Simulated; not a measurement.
C2H6AlNSe (`[NH2][AlH][CH2]C=[Se]`). Total charge 0; spin multiplicity 1.

Cartesian coordinates in Å:
```
N 1.6958 0.3301 -0.8680
Al -0.0276 0.3012 -1.1984
C -1.2747 -0.2320 0.2693
C -0.5271 -0.1897 1.5013
Se 0.4539 -1.4902 2.2031
H 2.4138 0.5598 -1.5352
H 2.1005 0.0356 0.0077
H -0.6008 0.6990 -2.6158
H -1.5788 -1.2432 -0.0204
H -2.1212 0.4604 0.2338
H -0.5338 0.7689 2.0226
```

Q: List the harmonic frequencies (cm⁻¹, unscaled) at PBE0-D4/def2-TZVP. (Best estimate.)

A: The calculation gave: 49, 70, 161, 236, 350, 384, 450, 519, 535, 558, 685, 734, 775, 847, 890, 998, 1091, 1184, 1352, 1445, 1559, 1946, 3046, 3105, 3125, 3597, 3694.

Q: Is this a minimum?

A: Yes, all 27 modes are real.

Q: Give the ideal-gas thermochemistry at 298.15 K and 1 bar (rigid rotor, harmonic oscillator; point group C1, symmetry number 1).

A: Zero-point energy 199.7 kJ/mol; H(298) − E = 222.3 kJ/mol; entropy 371.6 J/(mol·K), of which translation 171.3, rotation 118.8, vibration 81.4; G(298) − E = 111.5 kJ/mol. Modes under 100 cm⁻¹ are hindered rotations or soft bends, so the harmonic entropy is rough.

Q: And at 400, 500, 600, 800 and 1000 K?

A: 
```
T (K)  H − E (kJ/mol)  S (J/mol/K)  G − E (kJ/mol)
  400           235.4        409.4            71.7
  500           250.3        442.4            29.1
  600           266.6        472.1           -16.7
  800           302.5        523.7          -116.4
 1000           341.7        567.3          -225.6
```

Wall times of runs on this molecule (11 atoms): PBE0-D4/def2-TZVP relaxation, 97 s; PBE0-D4/def2-TZVP vibrational analysis, 6.6 min. They ran on 4 threads of Arm Neoverse N1. The hosts were shared, so the times are rough. The program was a development build.
